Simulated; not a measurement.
Be IV, 1 electrons, occupied as 1s0.5 2s0.5 (fractional occupations, a model configuration). Method: scalar-relativistic Kohn-Sham, revPBE, spin-polarised, spherical densities, finite nucleus; open shells are filled with parallel spins first; Fermi nuclear charge, rms radius 2.519 fm; computed with a radial shooting solver on a logarithmic mesh with Libxc functionals.

Unscreened Slater integrals over Kohn-Sham orbitals (hartree). They are taken over the spin-up orbitals. Empty in this configuration: 2p.

\begin{tabular}{lr}
integral & value \\ \hline
F0(2s,2s) & 0.58288 \\
F0(2s,1s) & 0.81046 \\
G0(2s,1s) & 0.078178 \\
F0(2s,2p) & 0.61968 \\
G1(2s,2p) & 0.35312 \\
F0(1s,1s) & 2.5602 \\
F0(1s,2p) & 0.91452 \\
G1(1s,2p) & 0.16763 \\
F0(2p,2p) & 0.67801 \\
F2(2p,2p) & 0.32658 \\
\end{tabular}

Cost: the run behind this needed 0.04 s on one thread (processor not recorded).
